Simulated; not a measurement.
## Nudged elastic band run: ClH3Sn

Input:

```yaml
crystal:
  periodic: [false, false, false]
  atoms:
    - { symbol: Sn, position_ang: [0.166243, 0.0, 0.28715] }
    - { symbol: H, position_ang: [-0.011559, 0.0, 1.998778] }
    - { symbol: Cl, position_ang: [2.510601, 0.0, -0.121132] }
    - { symbol: H, position_ang: [-0.436392, 1.434283, -0.448198] }
    - { symbol: H, position_ang: [-0.436392, -1.434283, -0.448198] }
basis:
  gaussian: { orbitals: def2-mTZVP }
hamiltonian:
  xc: revpbe
  dispersion: d4
neb:
  order_check: false
  images: 9
  f_tol: 0.05
  max_iterations: 60
  initial_path: linear
  final_atoms:
    - { symbol: Sn, position_ang: [-0.98084014, 0.0, 0.11470937] }
    - { symbol: H, position_ang: [1.72866592, 0.0, 2.26148799] }
    - { symbol: Cl, position_ang: [1.92942727, 0.0, 0.97049328] }
    - { symbol: H, position_ang: [-0.44237603, 1.276851, -1.03914532] }
    - { symbol: H, position_ang: [-0.44237603, -1.276851, -1.03914532] }
```

Launched with:

```bash
$ dft run input.yaml --threads 1 --pin off --max-ram 2048MiB --backend cpu --events-out ev --progress --plain --runs-dir out
```

Output, in part (warnings, iteration lines, the closing report on the highest movable image, with atoms numbered from 0):

```
NEB end point (image 0): max|allowed force component| = 8.356e-3 eV/Å (the criterion of neb.relax_end_points is 1.000e-2)
NEB end point (image 10): max|allowed force component| = 5.087e-3 eV/Å (the criterion of neb.relax_end_points is 1.000e-2)
NEB iter   1: max|band force component| = 3.598e0 eV/Å  barrier→ = 2.8940 eV  barrier← = 1.5316 eV  Δτ_max = 0.2000 Å  (408 SCF iters)
NEB iter   2: max|band force component| = 2.159e0 eV/Å  barrier→ = 2.2360 eV  barrier← = 0.8737 eV  Δτ_max = 0.2000 Å  (288 SCF iters)
NEB iter   3: max|band force component| = 4.932e0 eV/Å  barrier→ = 1.9150 eV  barrier← = 0.5527 eV  Δτ_max = 0.1018 Å  (264 SCF iters)
NEB iter   4: max|band force component| = 6.578e-1 eV/Å  barrier→ = 1.8081 eV  barrier← = 0.4457 eV  Δτ_max = 0.1653 Å  (253 SCF iters)
NEB iter   5: max|band force component| = 2.574e-1 eV/Å  barrier→ = 1.8021 eV  barrier← = 0.4398 eV  CI = image 5  Δτ_max = 0.0871 Å  (244 SCF iters)
NEB iter   6: max|band force component| = 1.306e-1 eV/Å  barrier→ = 1.8036 eV  barrier← = 0.4413 eV  CI = image 5  Δτ_max = 0.0188 Å  (243 SCF iters)
NEB iter   7: max|band force component| = 2.750e-2 eV/Å  barrier→ = 1.8035 eV  barrier← = 0.4412 eV  CI = image 5  Δτ_max = 0.0000 Å  (463 SCF iters)
Total energy: -18401.03031866 eV, -676.2253915445 hartree
Atom 0 at    -0.389959    -0.000000     0.288418 Å, force     0.010252    -0.000000     0.004306 eV/Å
Atom 1 at     0.805263     0.000000     1.691001 Å, force    -0.003209     0.000000    -0.003601 eV/Å
Atom 2 at     2.316569     0.000000     0.866252 Å, force     0.000112    -0.000000     0.002698 eV/Å
Atom 3 at    -0.469686     1.378424    -0.788636 Å, force    -0.003577     0.001974    -0.001702 eV/Å
Atom 4 at    -0.469686    -1.378424    -0.788636 Å, force    -0.003577    -0.001974    -0.001702 eV/Å
Dipole moment:    -0.606157    -0.000000    -0.001056 e Å
```

The run converged. Another band between the same ends (9 images) ends at a top of the same energy, where a vibrational analysis finds 1 clearly imaginary mode. The orbitals stay closed-shell, which can raise the energy where a bond breaks towards radicals; this wasn't checked here.

Final band (atoms are numbered from 1 in the order of the input):

```tsv
image	path coordinate (Å)	energy (eV)	Sn1–H2 (Å)	Sn1–Cl3 (Å)	H2–Cl3 (Å)
0	0.00	0.00	1.72	2.38	3.29
1	0.31	0.08	1.71	2.38	3.02
2	0.61	0.37	1.70	2.41	2.69
3	0.92	0.93	1.69	2.50	2.35
4	1.22	1.55	1.73	2.63	2.04
5	1.53	1.80	1.84	2.77	1.72
6	1.83	1.63	2.08	2.90	1.44
7	2.13	1.50	2.43	3.08	1.34
8	2.43	1.44	2.78	3.10	1.31
9	2.73	1.39	3.11	3.05	1.31
10	3.02	1.36	3.46	3.03	1.31
```

The run took 84 s on 1 thread of Arm Neoverse V2, on a shared host, peak memory 0.12 GiB.
